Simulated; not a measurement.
ClGe, charge +1, singlet, at a GFN2-xTB geometry (a state made from the parent by changing its charge); B3LYP/STO-3G.

The input:
Input:
```yaml
crystal:
  periodic: [false, false, false]
  atoms:
    - {symbol: Cl, position_ang: [-0.00000000, -0.00000000, -1.31702698]}
    - {symbol: Ge, position_ang: [0.00000000, 0.00000000, 0.69967058]}
basis:
  gaussian:
    orbitals: STO-3G
hamiltonian:
  xc: b3lyp
total_charge: 1
```

What the program printed (banner, timings and long lists left out):

```
Functional definition: B3LYP
269 factors; integrals over basis functions are off by at most 1.2e-5 eV
mean field evaluation 1: about -68241.3132 eV, gradient 2.4e1 eV
mean field evaluation 2: about -68201.9770 eV, gradient 1.1e2 eV
mean field evaluation 4: about -68245.2485 eV, gradient 1.2e0 eV
mean field evaluation 8: about -68245.2526 eV, gradient 2.2e-3 eV
mean field -68245.25261555 eV, -2507.9667753277 hartree, gradient 5.1e-5 eV, S^2 0.000000; 0 other end points of the search recorded, 0 dependent functions left out
reference -68245.25274040 eV, -2507.9667799158 hartree; 24, 24 occupied and 3, 3 virtual orbitals, 269 factors
Total energy: -68245.25274040 eV, -2507.9667799158 hartree
```
